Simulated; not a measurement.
Neutral oganesson inside a hard spherical wall (all orbitals vanish at R), configuration held at [Rn] 5f14 6d10 7s2 7p6 and not refilled when levels cross. Calculated with a radial shooting solver on a logarithmic mesh with Libxc functionals: scalar-relativistic Kohn-Sham, PBE, spin-polarised, spherical densities, finite nucleus; Fermi nuclear charge, rms radius 6.14 fm (estimated from 0.836 A^(1/3) + 0.57 fm). Eigenvalues in eV for spin up, with the zero of energy where the potential of the charges vanishes at infinity; a dash marks a level that is unbound or too diffuse for the functional's potential to be trusted. A positive occupied level is held by the wall or, in an anion where self-interaction has pushed it up, behind a barrier. The pressure on the wall is -dE/dV.

\begin{tabular}{lrrrrrrrrr}
R (bohr) & E (hartree) & kinetic (hartree) & e(6p) & e(6d) & e(7s) & e(7p) & e(7d, empty) & e(6f, empty) & pressure (GPa) \\ \hline
free & -54157.1532 & 75574.454 & -111.98 & -36.095 & -27.767 & -7.114 & - & - & 0 \\
20 & -54157.1532 & 75574.454 & -111.98 & -36.095 & -27.767 & -7.114 & - & - & < 0.0001 \\
12 & -54157.1532 & 75574.454 & -111.98 & -36.094 & -27.766 & -7.113 & 1.303 & 3.480 & 0.000185 \\
10 & -54157.1530 & 75574.456 & -111.97 & -36.083 & -27.756 & -7.105 & 1.720 & 4.587 & 0.00479 \\
8 & -54157.1507 & 75574.479 & -111.85 & -35.969 & -27.649 & -7.011 & 2.665 & 6.360 & 0.129 \\
6 & -54157.1111 & 75574.765 & -110.84 & -34.983 & -26.755 & -6.168 & 5.577 & 9.500 & 3.84 \\
3.5 & -54155.4371 & 75583.112 & -98.604 & -23.602 & -16.493 & 7.592 & 32.278 & 26.247 & 544 \\
3 & -54153.0435 & 75594.119 & -89.358 & -15.192 & -7.743 & 21.230 & 54.917 & 38.137 & 1960 \\
2 & -54123.0878 & 75714.611 & -34.897 & 41.930 & 71.658 & 140.67 & 217.88 & 118.56 & 48600 \\
1.5 & -54027.4468 & 76046.079 & 63.811 & 166.69 & 281.57 & 418.67 & 545.42 & 284.85 & 398000 \\
\end{tabular}

Timing: 10 timed runs behind this took 0.43 to 0.49 s of wall time each (median 0.46 s), on one thread (processor not recorded).
